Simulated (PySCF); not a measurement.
## Computed data sheet: `C=CC[C@]1(F)C=CCO1`

C7H9FO.
Numbering: `[CH2:1]=[CH:2][CH2:3][C@:4]1([F:5])[CH:6]=[CH:7][CH2:8][O:9]1` (hydrogens: H10, H11 on C1; H12 on C2; H13, H14 on C3; H15 on C6; H16 on C7; H17, H18 on C8)

Structural features include: C=C double bond, ether and C–F bond.

GFN2-xTB geometry:

* Point group of the GFN2-xTB geometry: C1
* Rotational constants A, B, C of the GFN2-xTB geometry: 3.237, 1.136, 1.039 GHz

From PBE0/def2-SVPD ground state and vertical TDDFT (core frozen in the response) (PySCF):

* Dipole moment: 2.59 D
* HOMO energy: -7.56 eV
* LUMO energy: -0.35 eV
* HOMO–LUMO gap: 7.21 eV
* Lowest singlet excitation: 6.22 eV (199 nm, f = 0.057)
* Strongest line among the 6 lowest singlet transitions: S2 at 6.88 eV (180 nm, f = 0.106)
* Lowest triplet excitation (Tamm–Dancoff): 4.39 eV
* Static isotropic polarisability: 84.7 au
* Electronic spatial extent ⟨r²⟩ about the centre of nuclear charge: 1223 bohr²

PBE0/pcSseg-1 ground state and GIAO shieldings, non-relativistic (PySCF):

* Lowest Hirshfeld atomic charge: -0.14 e on F5/O9
* Highest Hirshfeld atomic charge: +0.16 e on C4
* 13C chemical shifts (computed TMS as zero) by class: 144.2 (C2), 139.9 (C7), 136.3 (C6), 131.1 (C4), 124.4 (C1), 81.0 (C8), 49.2 (C3) ppm
* 1H chemical shifts (computed TMS as zero) by class: 6.51 (H12), 6.33 (H15), 6.29 (H16), 5.47 (H10), 5.43 (H11), 5.18 (H17), 4.96 (H18), 3.26 (H13), 2.14 (H14) ppm
* Isotropic shieldings of nuclei other than C and H, by class: 221 (O9), 277 (F5) ppm
* Mayer bond orders between heavy atoms: C1–C2 1.97, C2–C3 1.02, C3–C4 1.00, C4–F5 0.86, C4–C6 1.00, C6–C7 1.84, C7–C8 1.04, C8–O9 0.92, O9–C4 0.98

Monoisotopic mass (most abundant isotopes): 128.0637 u.

S1 lies 0.99 eV below the HOMO–LUMO gap; its leading configuration is HOMO→LUMO, weight 0.93. With B = h/(8π²I), that is 505.379 GHz u Å² over I, the principal moments of inertia are 156.1, 445.0 and 486.2 u Å² (most abundant isotopes); the inertial defect Ic − Ia − Ib is -114.9 u Å² (zero for a rigid planar frame, negative otherwise). The largest Löwdin shares of the LUMO are 0.30 on C7, 0.26 on C6, 0.06 on C2 and 0.05 on C8.

The structure is a single GFN2-xTB conformer in the gas phase; no vibrational or solvent corrections.

Conformer computed: `[CH2:1]=[CH:2][CH2:3][C@:4]1([F:5])[CH:6]=[CH:7][CH2:8][O:9]1`: C1–C2–C3–C4 120°, C2–C3–C4–F5 61°.

Wall time of the runs with 18 atoms in the input: PBE0/pcSseg-1 NMR shielding, 27 s; TDDFT PBE0/def2-SVPD, 41 s. They ran on one thread of AMD EPYC 9R45. The times give a sense of scale, and aren't a controlled comparison. The hosts were shared with other jobs, which can slow a run.
